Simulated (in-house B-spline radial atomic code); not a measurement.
Spin-orbit splittings of orbital energies (j = l + 1/2 less j = l - 1/2) and ratios of mean radii (lower j over upper j) along the 10-electron series, configuration [He] 2s2 2p6. Computed with a B-spline radial code for spherical atoms: Dirac-Hartree-Fock, average of the configuration, finite nuclei.

For ions that NIST doesn't list, the configuration is carried over from the isoelectronic series.

| ion | Z | splitting of 2p (eV) | radius ratio of 2p |
| --- | --- | --- | --- |
| Db95+ | 105 | 7811.58 | 0.75238 |
| Sg96+ | 106 | 8221.83 | 0.74615 |
| Bh97+ | 107 | 8653.06 | 0.73979 |
| Hs98+ | 108 | 9106.59 | 0.73327 |
| Mt99+ | 109 | 9583.15 | 0.72661 |
| Ds100+ | 110 | 10084.7 | 0.71979 |
| Rg101+ | 111 | 10613 | 0.7128 |
| Cn102+ | 112 | 11169.1 | 0.70565 |
| Fl104+ | 114 | 12372.7 | 0.69082 |
| Mc105+ | 115 | 13024.4 | 0.68313 |
| Lv106+ | 116 | 13711.8 | 0.67524 |
| Ts107+ | 117 | 14438 | 0.66715 |
| Og108+ | 118 | 15205.5 | 0.65886 |

(1) With what power of Z does the column «splitting of 2p (eV)» change over this range?

Results:

(1) A fit of the logarithm of its size against log Z from Z = 105 to 118 has slope 5.70. An unscreened hydrogenic electron would give 4 at low Z; screening makes the apparent power larger near the neutral end, and relativity raises it again at high Z.

Cost: 13 timed runs behind this took 0.31 to 0.59 s of wall time each (median 0.36 s), on one thread (processor not recorded).
